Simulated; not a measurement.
CH5ClO2Sn (`[CH3][Sn]([OH])([OH])[Cl]`). The species carries charge 0 and has multiplicity 1. Sn: def2 effective core potential.

```xyz
10

C    -1.288    0.975    0.523
Sn    0.388   -0.184   -0.012
O    -0.033   -1.990   -0.627
O     1.337    0.716   -1.454
Cl    1.873   -0.524    1.757
H    -0.979    2.015    0.616
H    -1.684    0.616    1.472
H    -2.042    0.879   -0.257
H     0.439   -2.663   -0.128
H     1.989    0.160   -1.888
```

What are the harmonic wavenumbers in cm⁻¹ at PBE0-D4/def2-TZVP (finite differences of forces, unscaled)? (An estimate is asked.)

The calculation gave: 32, 86, 126, 139, 150, 170, 201, 236, 364, 555, 636, 643, 781, 785, 858, 864, 1231, 1446, 1448, 3081, 3185, 3190, 3884, 3888.

Is this a minimum?

Yes, all 24 modes are real.

Give the ideal-gas thermochemistry at 298.15 K and 1 bar (rigid rotor, harmonic oscillator; point group C1, symmetry number 1).

Zero-point energy 167.3 kJ/mol; H(298) − E = 194.1 kJ/mol; entropy 408.1 J/(mol·K), of which translation 175.1, rotation 117.5, vibration 115.4; G(298) − E = 72.5 kJ/mol. Modes under 100 cm⁻¹ are hindered rotations or soft bends, so the harmonic entropy is rough.

Wall times of runs on this molecule (10 atoms): PBE0-D4/def2-TZVP relaxation, 49 s; PBE0-D4/def2-TZVP vibrational analysis, 1.7 min. They ran on 4 threads of Intel Xeon 6975P-C. The hosts were shared with other jobs. The program was a development build.
